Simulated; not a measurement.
`C#Cc1ccc(C#Cc2ccc(C#Cc3ccccc3)cc2)cc1`, 38 atoms. Hardware: 2 threads of AMD EPYC 7R13 on a shared host and a share (18 GiB) of an NVIDIA H100 80GB HBM3.

Single mean-field runs in def2-SVP, def2-TZVP are fitted with def2-universal-jkfit.

Question: How many basis functions does each of these runs have, and roughly what does it cost? PBE0-D4/def2-TZVP, charge 0 singlet, energy, from earlier orbitals; PBE0-D4/def2-TZVP, charge 0 triplet at the geometry of the charge 0 singlet, energy; PBE-D4/def2-TZVP, charge 0 singlet, energy and forces, from earlier orbitals; PBE0-D4/def2-TZVP, charge 1 doublet at the geometry of the charge 0 singlet, energy; PBE0-D4/def2-SVP, charge 0 singlet, energy, from earlier orbitals; PBE-D4/def2-TZVP, charge 1 doublet at the geometry of the charge 0 singlet, energy, from earlier orbitals; r2SCAN-D4/def2-SVP, charge 0 singlet, relaxation, 4 steps; r2SCAN-D4/def2-TZVP, charge 0 singlet, energy and forces, from earlier orbitals; PBE-D4/def2-TZVP, charge 0 triplet at the geometry of the charge 0 singlet, energy, from earlier orbitals; PBE-D4/def2-SVP, charge 0 singlet, energy, from earlier orbitals; PBE-D4/def2-TZVP, charge -1 doublet at the geometry of the charge 0 singlet, energy, from earlier orbitals; PBE0-D4/def2-TZVP, charge -1 doublet at the geometry of the charge 0 singlet, energy.

Answer: Other jobs shared the machine, so times can vary by a factor of up to 3. A dash marks memory too small to be measured apart from the calling script's.

```csv
run,functions,fitting or Cholesky vectors,wall time,peak host memory (GiB)
"PBE-D4/def2-SVP, charge 0 singlet, energy, from earlier orbitals",406,2052,2.7 s,–
"PBE0-D4/def2-SVP, charge 0 singlet, energy, from earlier orbitals",406,2052,4.7 s,–
"PBE0-D4/def2-TZVP, charge 0 singlet, energy, from earlier orbitals",828,2052,6 s,–
"PBE-D4/def2-TZVP, charge 0 triplet at the geometry of the charge 0 singlet, energy, from earlier orbitals",828,2052,6.5 s,1.4
"PBE-D4/def2-TZVP, charge 0 singlet, energy and forces, from earlier orbitals",828,2052,8 s,–
"PBE-D4/def2-TZVP, charge -1 doublet at the geometry of the charge 0 singlet, energy, from earlier orbitals",828,2052,9 s,1.4
"PBE-D4/def2-TZVP, charge 1 doublet at the geometry of the charge 0 singlet, energy, from earlier orbitals",828,2052,9 s,1.4
"PBE0-D4/def2-TZVP, charge 0 triplet at the geometry of the charge 0 singlet, energy",828,2052,9.5 s,1.5
"r2SCAN-D4/def2-SVP, charge 0 singlet, relaxation, 4 steps",406,2052,10 s,–
"r2SCAN-D4/def2-TZVP, charge 0 singlet, energy and forces, from earlier orbitals",828,2052,11 s,–
"PBE0-D4/def2-TZVP, charge -1 doublet at the geometry of the charge 0 singlet, energy",828,2052,17 s,1.5
"PBE0-D4/def2-TZVP, charge 1 doublet at the geometry of the charge 0 singlet, energy",828,2052,18 s,1.5
```
